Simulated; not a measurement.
System: CBr3F, charge 0, singlet. CBr3F (tribromo(fluoro)methane, SMILES BrC(Br)(Br)F).
B3LYP-D3(BJ)/def2-TZVP minimum from the program:
```
C
F 1 1.3374
Br 1 1.9534 2 108.26
Br 1 1.9534 2 108.26 3 120.00
Br 1 1.9534 2 108.26 3 -120.00
```
Charge 0, spin multiplicity 1.

Atomisation energy term by term, kcal/mol (programs: the program). Radicals and triplets start from unrestricted determinants; spin-orbit coupling is neglected. Correlated methods leave the cores frozen (noble-gas shells, and filled d and f shells in the p block). No relativity. CBS(X,Y): correlation extrapolated as X^-3, Hartree-Fock from the larger set. A bracket is a step between two methods taken in the basis named. Spin-orbit terms, left out, reach several kcal/mol for Br and I, and more for heavier atoms.

```tsv
term	basis	kcal/mol
Hartree-Fock	cc-pVQZ	169.50
CCSD correlation	CBS(cc-pVTZ,cc-pVQZ)	125.24
(T)	CBS(cc-pVTZ,cc-pVQZ)	15.92
CCSDT(Q) - CCSD(T)	cc-pVDZ	0.64
sum: De		311.3
```
